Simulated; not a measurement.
Several starts with the same atoms were relaxed. B5. Multiplicity 2 throughout.

Level of theory: PBE0-D3(BJ)/def2-TZVP, unrestricted.

```json
[
 {"": "A", "start": "trigonal bipyramid", "first stationary point": "first-order saddle (C2v; mode on B; against the end: B–B 1.55/1.62 against 1.56/1.65 Å, perhaps another electronic state)", "final structure": "network as at the start; three-dimensional, 9 bonds (2 B with 3 neighbours, 3 B with 4 neighbours)", "point group": "C2v", "ΔE (kcal/mol)": "51.8"},
 {"": "B", "start": "zigzag chain", "first stationary point": "minimum", "final structure": "network as at the start; a linear chain B–B–B–B–B", "point group": "D∞h", "ΔE (kcal/mol)": "91.1"},
 {"": "C", "start": "square pyramid", "first stationary point": "first-order saddle (C2v; mode on B; against the end: B–B 1.55/1.62 against 1.56/1.65 Å, perhaps another electronic state)", "final structure": "three-dimensional, 9 bonds (2 B with 3 neighbours, 3 B with 4 neighbours)", "point group": "C2v", "ΔE (kcal/mol)": "51.8"},
 {"": "D", "start": "planar ring", "first stationary point": "minimum", "final structure": "planar, 7 bonds (2 B with 2 neighbours, 2 B with 3 neighbours, 1 B with 4 neighbours)", "point group": "C2v", "ΔE (kcal/mol)": "0.0"},
 {"": "E", "start": "centred tetrahedron", "first stationary point": "minimum", "final structure": "planar, 7 bonds (2 B with 2 neighbours, 2 B with 3 neighbours, 1 B with 4 neighbours)", "point group": "C2v", "ΔE (kcal/mol)": "0.0"}
]
```

A symmetric start tends to keep its symmetry and may stop on a saddle point; such points were followed down their imaginary modes. ΔE is the electronic energy of the final structure above the lowest one found. Bonds are judged by distance (1.2 times the sum of covalent radii, 1.32 for bridging hydrogen, 1.5 where pieces are held stiffly; atoms across a flat four-ring of two O, N, S or halogen bridges, and doubly bridged s-block atoms, are not joined). A few starts can't show that the lowest structure is among them.
The multiplicity was held at 2; other spin states were not compared, and one may lie lower.
A, C: <S²> is 0.89 against 0.75 for a pure state.
B: This linear structure has bending modes that are not degenerate, as happens for one component of a Π or Δ state; one real determinant describes such a state only in part.
B: <S²> is 2.61 against 0.75 for a pure state, so the energy is that of a mixture of spin states.
D, E: <S²> is 0.96 against 0.75 for a pure state.
